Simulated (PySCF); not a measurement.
Here is a job for PySCF.
```python
from pyscf import gto, scf, dft

mol = gto.Mole()
mol.atom = '''
    C    -1.863221   -0.262494    0.816336
    C    -0.981665    0.832549    0.380763
    C    -0.162234    0.471990   -0.867249
    C     0.798743   -0.692815   -0.627070
    C     1.970565   -0.325410    0.275368
    H    -2.049546   -0.447395    1.855505
    H    -2.400291   -0.840434    0.089053
    H    -1.584449    1.720463    0.124598
    H    -0.320661    1.133884    1.195893
    H    -0.853359    0.200638   -1.668418
    H     0.402857    1.347660   -1.194735
    H     0.241908   -1.520528   -0.181705
    H     1.188638   -1.029818   -1.590676
    H     2.656182   -1.165183    0.364012
    H     2.517468    0.521119   -0.135394
    H     1.628124   -0.063323    1.272983
'''
mol.basis = 'sto-3g'
mol.charge = 0
mol.spin = 1
mol.verbose = 4
mol.build()

mf = dft.UKS(mol)
mf.xc = 'b97-1'
mf.kernel()
mf.analyze()
```

### Question
What dipole moment does B97-1/STO-3G (PySCF) give?

### Answer
0.15 D

### Question
Predict the <S^2> from B97-1/STO-3G.

### Answer
0.755

### Question
Give the nuclear repulsion energy at the level B97-1/STO-3G.

### Answer
182.8495 Eh

### Question
Predict the HOMO energy from B97-1/STO-3G.

### Answer
-3.57 eV

### Question
Predict the total energy from B97-1/STO-3G.

### Answer
-194.6859 Eh

These values belong to the state on which the SCF converged, which isn't shown to be the lowest.
